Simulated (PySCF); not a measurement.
C3H8N, SMILES [CH2]C(C)N, multiplicity 2.

Coordinates come from a PBE0-D3(BJ)/def2-SVP optimisation. The isomer is the one that the SMILES or the coordinates give; other isomers of the formula were not compared. Other conformers were not sampled.

Two levels are set side by side: PBE/def2-TZVP (PySCF) and CAM-B3LYP/def2-TZVP (PySCF). Same geometry, gas phase. Differences are taken from unrounded values.

| quantity | PBE |
|---|---|
| α-spin orbital gap (eV) | 4.85 |
| β-spin orbital gap (eV) | 3.21 |
| dipole moment (D) | 0.85 |
| mean polarisability (bohr³) | 50.5 |

Task: These are the PBE values. What does CAM-B3LYP give? (Estimate from the structure and the level; the computed values follow.)

Result: 
```json
[
 {"quantity": "α-spin orbital gap (eV)", "CAM-B3LYP": "9.24", "PBE minus CAM-B3LYP": "-4.40"},
 {"quantity": "β-spin orbital gap (eV)", "CAM-B3LYP": "8.14", "PBE minus CAM-B3LYP": "-4.93"},
 {"quantity": "dipole moment (D)", "CAM-B3LYP": "1.06", "PBE minus CAM-B3LYP": "-0.21"},
 {"quantity": "mean polarisability (bohr³)", "CAM-B3LYP": "46.7", "PBE minus CAM-B3LYP": "3.7"}
]
```

Loosely held outer electrons make PBE densities more polarisable. Differences between two approximate levels are no errors against the true value.

Rough cost on one machine, each run with all the roots and properties that it gave: CAM-B3LYP against PBE within a factor of 2.
